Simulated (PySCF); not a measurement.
A side-by-side comparison of computed properties.

First species: C₇H₈O.
SMILES: `C#CC(=O)[C@H](C)C=C`

Second species: C5H4N2S.
Numbering: `[CH:1]#[C:2][c:3]1[s:4][n:5][n:6][c:7]1[CH3:8]` (hydrogens: H9 on C1; H10, H11, H12 on C8)

Levels: wB97X-D/def2-SVPD for dipole moment, HOMO energy, LUMO energy, HOMO–LUMO gap, static isotropic polarisability and electronic spatial extent ⟨r²⟩ about the centre of nuclear charge; TDDFT wB97X-D/def2-SVPD for lowest singlet excitation; TDA wB97X-D/def2-SVPD for lowest triplet excitation (Tamm–Dancoff); GFN2-xTB for rotational constant A and rotational constant C. Geometries: GFN2-xTB. All species are isolated and taken at one optimised geometry, non-relativistic unless stated. Electronic properties by PySCF.

Dipoles, sizes and rotational constants follow the conformer. The torsions of the flexible species, by atom-mapped SMILES:
- `[CH:1]#[C:2][C:3](=[O:4])[C@H:5]([CH3:6])[CH:7]=[CH2:8]`: C2–C3–C5–C6 -163°, C3–C5–C7–C8 -102°

Values for the first species:

- Dipole moment: 3.01 D
- HOMO energy: -9.40 eV
- LUMO energy: -0.14 eV
- HOMO–LUMO gap: 9.26 eV
- Lowest singlet excitation: 3.97 eV
- Lowest triplet excitation (Tamm–Dancoff): 3.45 eV
- Static isotropic polarisability: 83.7 au
- Electronic spatial extent ⟨r²⟩ about the centre of nuclear charge: 1004 bohr²
- Rotational constant A: 2.439 GHz
- Rotational constant C: 1.231 GHz

Problem. Estimate the same properties for the second species, and the change in each.

Solution. 
| property | first | second | second less first |
| --- | --- | --- | --- |
| dipole moment | 3.01 D | 3.56 D | +0.55 D |
| HOMO energy | -9.40 eV | -9.22 eV | +0.18 eV |
| LUMO energy | -0.14 eV | -0.53 eV | -0.39 eV |
| HOMO–LUMO gap | 9.26 eV | 8.69 eV | -0.57 eV |
| lowest singlet excitation | 3.97 eV | 3.77 eV | -0.20 eV |
| lowest triplet excitation (Tamm–Dancoff) | 3.45 eV | 3.14 eV | -0.31 eV |
| static isotropic polarisability | 83.7 au | 90.1 au | +6.4 au |
| electronic spatial extent ⟨r²⟩ about the centre of nuclear charge | 1004 bohr² | 1028 bohr² | +24 bohr² |
| rotational constant A | 2.439 GHz | 2.653 GHz | +0.214 GHz |
| rotational constant C | 1.231 GHz | 1.084 GHz | -0.147 GHz |

On the first: No computed singlet falls in the visible range (750 to 380 nm, 1.65 to 3.26 eV); S1 lies 0.71 eV above its blue end. The vertical singlet–triplet gap S1 − T1 is 0.52 eV (TDDFT singlet less Tamm–Dancoff triplet; S1: HOMO→LUMO, weight 0.69; T1: HOMO→LUMO, weight 0.71).

On the second: No computed singlet falls in the visible range (750 to 380 nm, 1.65 to 3.26 eV); S1 lies 0.51 eV above its blue end. S1 lies 4.92 eV below the HOMO–LUMO gap; its leading configuration is HOMO−1→LUMO, weight 0.95. GFN2-xTB frequencies show an imaginary mode (43i cm⁻¹), so this geometry is no minimum at that level.

Of two timed runs behind this (TDDFT wB97X-D/def2-SVPD; inputs of 12 to 16 atoms), the shorter took 91 s of wall time and the longer 2.2 min, on one thread (processor not recorded).
